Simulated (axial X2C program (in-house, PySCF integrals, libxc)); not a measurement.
## Testing model relations on HAt⁺

A bond curve at the PBE0 level, with spin–orbit coupling, was computed with an in-house all-electron X2C program for linear molecules (integrals from PySCF) (basis At dyall-cv3z [12s14p10d5f1g], H dyall-v3z [6s2p1d] (cores contracted in-house)) for the state Ω = 3/2 (⟨Sz⟩ = 0.51, ⟨Lz⟩ = 0.99 at PBE0). Its fit gives Re = 1.7452 Å, ωe = 1969.4 cm⁻¹, ωexe = 31.6 cm⁻¹ and αe = 1.418e-01 cm⁻¹; the masses are 209.9871 and 1.0078 u. Two-component means X2C with spin–orbit coupling and atomic mean-field Coulomb and Gaunt terms.

Task: Find the reduced mass, Be and the force constant.

Result: From the PBE0 values: μ = 1.0030 u. Be = 16.8576/(μ Re²) = 5.518 cm⁻¹. k = 5.8918×10⁻⁷ μ ωe² = 2.29 mdyn/Å.

Task: Where do the fundamental and the first overtone lie?

Result: ν(1←0) = ωe − 2ωexe = 1906.2 cm⁻¹; ν(2←0) = 2ωe − 6ωexe = 3749.2 cm⁻¹.

Task: A Morse curve ties αe to the other constants (Pekeris). How well does that hold?

Result: αe(Morse) = 6Be²/ωe × (√(ωexe/Be) − 1) = 1.292e-01 cm⁻¹; the PBE0 curve gives 1.418e-01 cm⁻¹, a ratio of 0.91.

Task: Scale the constants to the deuteride (D 2.0141 u) within the Born–Oppenheimer picture.

Result: ρ = √(μH/μD) = 0.7091; ωe = 1396.4, ωexe = 15.9, Be = 2.774 cm⁻¹; the zero-point energy falls by 283 cm⁻¹.

Task: Estimate the centrifugal constant by the Kratzer relation.

Result: D = 4Be³/ωe² = 1.73e-04 cm⁻¹.

The state is a single determinant with fixed occupations, the lowest that a limited PBE0 search found. Density functionals use the spin component along the axis (collinear). The functionals have no current-density term, which raises determinants with orbital currents, atoms included.

The run behind this (2 atoms in its input) took 5.2 s on one thread of Arm Neoverse V1. The host was shared with other jobs.
